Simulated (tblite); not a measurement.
Compound: C7H12O.
Atom-mapped SMILES: `[CH3:1][CH2:2][C@@:3]12[CH2:4][C@@H:5]1[C@@H:6]2[O:7][CH3:8]` (hydrogens: H9, H10, H11 on C1; H12, H13 on C2; H14, H15 on C4; H16 on C5; H17 on C6; H18, H19, H20 on C8)

Computed with GFN2-xTB (tblite), gas phase: Langevin dynamics at 400 K from the optimised GFN2-xTB geometry, time step 0.5 fs, friction 0.01 fs⁻¹, 2000 steps. Over the second half of the run the saved frames average 410 K.

The optimised geometry, where the run starts:
```
atom  x, y, z in Å
C1      1.891   -1.244    0.222
C2      1.688    0.196   -0.251
C3      0.306    0.677    0.029
C4     -0.270    1.451    1.177
C5     -0.465    1.929   -0.232
C6     -0.958    0.634   -0.783
O7     -2.138    0.079   -0.285
C8     -2.091   -1.325   -0.213
H9      1.228   -1.918   -0.316
H10     2.918   -1.559    0.051
H11     1.677   -1.324    1.285
H12     1.881    0.257   -1.326
H13     2.401    0.850    0.259
H14    -1.123    1.056    1.713
H15     0.426    2.002    1.797
H16    -0.261    2.867   -0.700
H17    -0.836    0.460   -1.857
H18    -1.873   -1.765   -1.194
H19    -1.331   -1.661    0.502
H20    -3.075   -1.652    0.119
```

t = 275 fs, T = 296 K, E(pot) 1.008 eV above the start
```
atom  x, y, z in Å  |  force x, y, z in eV/Å
C1      1.279   -1.202    1.609    1.248   1.143   0.573
C2      1.358    0.155    0.821   -2.890  -1.679  -0.641
C3     -0.022    0.768    0.717    0.257  -0.997  -0.750
C4     -0.803    1.732    1.529    0.413   0.901  -0.057
C5     -0.542    2.001    0.063   -0.577  -1.281   0.031
C6     -0.895    0.617   -0.505   -2.208   1.505   3.134
O7     -2.246    0.095   -0.444    1.668   0.241   0.050
C8     -2.245   -1.321   -0.421   -1.984   0.350   0.004
H9      0.740   -2.007    1.193   -1.055  -0.247  -1.178
H10     2.302   -1.521    1.511    0.606  -0.431   0.804
H11     0.924   -1.194    2.660    0.574   0.695  -0.579
H12     1.646   -0.126   -0.221    0.107   0.391   0.725
H13     1.940    0.933    1.205    1.468   0.410   0.887
H14    -1.811    1.668    1.872   -0.522  -0.787  -0.051
H15    -0.233    2.335    2.255    0.029  -0.199  -0.453
H16    -0.099    2.824   -0.410    0.338   0.599  -0.406
H17    -0.416    0.344   -1.368    1.041  -0.650  -2.045
H18    -1.638   -1.761   -1.237   -0.486   0.111   0.533
H19    -2.075   -1.742    0.559    1.255   0.013   0.436
H20    -3.348   -1.538   -0.453    0.717  -0.087  -1.017
```

t = 500 fs, T = 424 K, E(pot) 0.703 eV above the start
```
atom  x, y, z in Å  |  force x, y, z in eV/Å
C1      1.380   -1.793    1.216    2.531   0.754   1.597
C2      1.604   -0.288    1.113   -0.330   2.146  -0.701
C3      0.238    0.454    0.930    1.314  -0.570   0.592
C4     -0.555    1.305    1.873   -0.084  -0.080   0.856
C5     -0.238    1.808    0.532    0.277   0.865  -1.418
C6     -0.737    0.605   -0.210    0.830   0.277  -0.744
O7     -2.089    0.292   -0.276   -0.402   0.150   0.698
C8     -2.391   -1.038   -0.008    1.156  -1.338   0.345
H9      0.566   -2.093    0.692   -2.051  -0.796  -2.046
H10     2.288   -2.357    0.942   -0.453   0.273  -0.007
H11     1.137   -2.050    2.234    0.141  -0.022   0.591
H12     2.253    0.015    0.204   -0.835  -0.681   1.251
H13     2.101    0.172    2.038   -0.610  -0.787  -1.198
H14    -1.510    0.944    2.157   -1.164  -0.091  -0.196
H15    -0.156    1.843    2.706    0.883   0.014   0.384
H16     0.205    2.756    0.161   -0.475  -1.086   0.502
H17    -0.285    0.460   -1.197    0.130  -0.084  -0.079
H18    -1.835   -1.724   -0.672    0.258   0.150  -0.064
H19    -2.125   -1.368    1.029   -0.221   0.445  -0.415
H20    -3.410   -1.284   -0.204   -0.893   0.462   0.051
```

t = 525 fs
```
atom  x, y, z in Å
C1      1.352   -1.848    1.245
C2      1.500   -0.331    1.265
C3      0.197    0.348    1.016
C4     -0.458    1.249    1.900
C5     -0.168    1.763    0.523
C6     -0.694    0.614   -0.195
O7     -1.994    0.297   -0.097
C8     -2.417   -1.101   -0.084
H9      0.770   -2.304    0.396
H10     2.428   -2.213    1.211
H11     0.916   -2.320    2.193
H12     2.195   -0.016    0.432
H13     2.054    0.017    2.184
H14    -1.505    1.246    2.169
H15     0.131    1.677    2.702
H16     0.364    2.672    0.174
H17    -0.244    0.427   -1.186
H18    -1.742   -1.681   -0.656
H19    -2.357   -1.535    0.943
H20    -3.421   -1.283   -0.458
```

Problem. Estimate the potential energy and the forces of this last frame.

Solution. 0.881 eV above the start.

```tsv
atom	Fx (eV/Å)	Fy (eV/Å)	Fz (eV/Å)
C1	1.012	-1.727	0.799
C2	0.711	0.364	-0.955
C3	1.122	-0.140	-1.386
C4	-1.552	2.328	1.698
C5	1.205	1.041	0.418
C6	1.395	-1.376	-0.371
O7	-3.076	-0.870	-0.151
C8	0.747	0.565	1.215
H9	0.710	0.891	0.697
H10	-1.309	-0.083	-0.144
H11	0.418	1.031	-1.136
H12	-0.477	-0.510	0.423
H13	-1.016	-0.339	-0.573
H14	-0.235	-0.580	0.076
H15	0.170	0.043	0.145
H16	-0.417	-1.160	0.403
H17	-0.093	-0.201	0.093
H18	0.798	-0.571	-0.907
H19	-0.097	0.546	-0.304
H20	-0.016	0.746	-0.042
```

The bond farthest from its length at the start is C3–C4 (1.422 against 1.499 Å), and half the difference of its two atoms' forces along it is +2.36 eV/Å (positive lengthens). The largest atomic force is 3.27 eV/Å.

The cost below is that of the whole dynamics run. On Arm Neoverse N1, one thread, on a shared host, this took 21 s and 0.18 GiB of memory at its peak.
